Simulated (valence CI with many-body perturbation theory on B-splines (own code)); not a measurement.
# Es LXXXVI in brief

Computed by relativistic CI+MBPT: four valence electrons over a frozen Dirac-Fock core [Ne], a basis of 9 s, 9 p, 8 d, 6 f, 3 g, 1 h functions for each j, with the one-electron correlation potential Σ1, the two-electron term Σ2, the three-electron term Σ3, Breit, model QED; selected CI, second order for the rest, scaled by the run's own slope (own B-spline code, finite nucleus).

No measured spectrum was set against this ion. As an estimate, large intervals hold to a few tenths of a per cent, small ones and those within an open d or f shell to about a per cent.

Levels are named by their leading jj configuration (3d3/2^4 stands for four electrons in 3d with j = 3/2), which in mixed levels can hold well under half, so a name can repeat and another be missing.

Rates and lifetimes use the calculated energies. Strong lines usually hold to 10 to 20 %, long lifetimes can be off by a factor of two.

**Question.** What is the ground level?

**Answer.** (3s^2 3p1/2^2) J=0, composition 67 % 3s2 3p2 3P + 32 % 3s2 3p2 1S.

**Question.** Name the longest-lived excited levels whose lifetime is computed, and their main decay.

**Answer.** (3s^2 3p1/2 3p3/2) J=2 at 12268 × 10³ cm⁻¹ lives 713 ps, mostly by E2 to (3s^2 3p1/2^2) J=0.

**Question.** How well does LS coupling describe the low levels?

**Answer.** Among the lowest 20 levels the leading LS term, summed over configurations, holds 58 % on average. For single configurations the figures are 54 % in LS and 91 % in jj coupling. Terms mix most in the J = 2 level at 19909 × 10³ cm⁻¹, where the leading one holds 26 %.

**Question.** What is the ionisation energy?

**Answer.** 13814 eV; NIST lists 13810 ± 220 eV (theoretical).

**Question.** Where does the other parity begin?

**Answer.** At (3s 3p1/2^2 3p3/2) J=2, 14418 × 10³ cm⁻¹.

**Question.** What are the static dipole polarisabilities of the lowest levels?

**Answer.** (3s^2 3p1/2^2) J=0 0.000366 bohr³, of which the core gives 1.13e-05.

Run time: the run behind this took 24 s on one thread of Arm Neoverse V2. The host was shared with other jobs, which can slow a run.
